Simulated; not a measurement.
Species: Cr+. Configuration: [Ne] 3s2 3p5 3d5 4s1 (not the ground configuration). Method: scalar-relativistic Kohn-Sham, PBEsol, spin-polarised, spherical densities, point nucleus; open shells are filled with parallel spins first; computed with a radial shooting solver on a logarithmic mesh with Libxc functionals.

Local quantities along the radius. ELF = 1/(1 + alpha^2) is the electron localisation function; alpha = (tau - tau_W)/tau_unif compares the Pauli kinetic energy density with that of the uniform gas (summed over spins); r v_xc is r times the local exchange-correlation potential of spin up (hartree bohr); 4 pi r^2 rho is in e/bohr. tau is taken from the large components.

| r (bohr) | ELF | alpha | r v_xc | 4 pi r^2 rho |
|---|---|---|---|---|
| 0.004771 | 1.000 | 0.01664 | -0.1145 | 2.282 |
| 0.005466 | 1.000 | 0.01731 | -0.1268 | 2.885 |
| 0.006262 | 1.000 | 0.01815 | -0.1407 | 3.630 |
| 0.007175 | 1.000 | 0.01920 | -0.1561 | 4.541 |
| 0.00822 | 1.000 | 0.02050 | -0.1732 | 5.646 |
| 0.009417 | 1.000 | 0.02213 | -0.1920 | 6.968 |
| 0.01079 | 0.999 | 0.02418 | -0.2126 | 8.528 |
| 0.01236 | 0.999 | 0.02679 | -0.2350 | 10.34 |
| 0.01416 | 0.999 | 0.03016 | -0.2592 | 12.40 |
| 0.01622 | 0.999 | 0.03457 | -0.2849 | 14.69 |
| 0.01874 | 0.998 | 0.04084 | -0.3137 | 17.30 |
| 0.02147 | 0.998 | 0.04895 | -0.3419 | 19.87 |
| 0.02459 | 0.996 | 0.06024 | -0.3706 | 22.39 |
| 0.02818 | 0.994 | 0.07637 | -0.3991 | 24.73 |
| 0.03228 | 0.990 | 0.1000 | -0.4266 | 26.68 |
| 0.03699 | 0.982 | 0.1358 | -0.4522 | 28.05 |
| 0.04237 | 0.965 | 0.1913 | -0.4747 | 28.69 |
| 0.04855 | 0.928 | 0.2793 | -0.4932 | 28.50 |
| 0.05562 | 0.850 | 0.4203 | -0.5070 | 27.51 |
| 0.06372 | 0.709 | 0.6408 | -0.5160 | 25.93 |
| 0.07301 | 0.521 | 0.9584 | -0.5211 | 24.12 |
| 0.08431 | 0.353 | 1.354 | -0.5254 | 22.50 |
| 0.0966 | 0.276 | 1.619 | -0.5351 | 21.78 |
| 0.1107 | 0.282 | 1.597 | -0.5630 | 22.22 |
| 0.1268 | 0.367 | 1.313 | -0.6165 | 23.90 |
| 0.1453 | 0.517 | 0.9671 | -0.6839 | 26.46 |
| 0.1664 | 0.670 | 0.7015 | -0.7506 | 29.15 |
| 0.1907 | 0.775 | 0.5394 | -0.8082 | 30.99 |
| 0.2184 | 0.825 | 0.4599 | -0.8495 | 31.07 |
| 0.2503 | 0.832 | 0.4497 | -0.8688 | 28.96 |
| 0.2867 | 0.784 | 0.5255 | -0.8628 | 24.88 |
| 0.3311 | 0.621 | 0.7814 | -0.8309 | 19.49 |
| 0.3794 | 0.361 | 1.329 | -0.7868 | 14.77 |
| 0.4346 | 0.192 | 2.052 | -0.7524 | 11.60 |
| 0.498 | 0.183 | 2.111 | -0.7968 | 10.48 |
| 0.5705 | 0.331 | 1.422 | -0.9096 | 11.04 |
| 0.6536 | 0.576 | 0.8573 | -0.9977 | 12.25 |
| 0.7488 | 0.732 | 0.6044 | -1.074 | 13.02 |
| 0.8579 | 0.784 | 0.5254 | -1.121 | 12.64 |
| 0.9829 | 0.774 | 0.5400 | -1.131 | 11.07 |
| 1.126 | 0.717 | 0.6285 | -1.104 | 8.771 |
| 1.29 | 0.610 | 0.7998 | -1.049 | 6.364 |
| 1.49 | 0.461 | 1.081 | -0.9722 | 4.220 |
| 1.707 | 0.340 | 1.393 | -0.8971 | 2.775 |
| 1.956 | 0.279 | 1.608 | -0.8335 | 1.842 |
| 2.241 | 0.281 | 1.601 | -0.7863 | 1.262 |
| 2.567 | 0.331 | 1.421 | -0.7451 | 0.8801 |
| 2.941 | 0.405 | 1.211 | -0.6895 | 0.5991 |
| 3.37 | 0.471 | 1.060 | -0.6056 | 0.3794 |
| 3.86 | 0.503 | 0.9940 | -0.5069 | 0.2154 |
| 4.423 | 0.492 | 1.017 | -0.4304 | 0.1070 |
| 5.067 | 0.432 | 1.147 | -0.3907 | 0.04551 |
| 5.852 | 0.315 | 1.476 | -0.3472 | 0.01507 |
| 6.705 | 0.177 | 2.157 | -0.2705 | 0.004226 |
| 7.681 | 0.068 | 3.693 | -0.1800 | 0.0009176 |
| 8.8 | 0.017 | 7.531 | -0.1048 | 0.0001493 |

On this mesh the ELF has minima near r = 0.097, 0.50, 2.0 bohr, which separate the shells, and maxima near 0.25 (0.83), 0.86 (0.78), 3.9 (0.50).

Run time: the run behind this needed 0.21 s of wall time on one thread (processor not recorded).
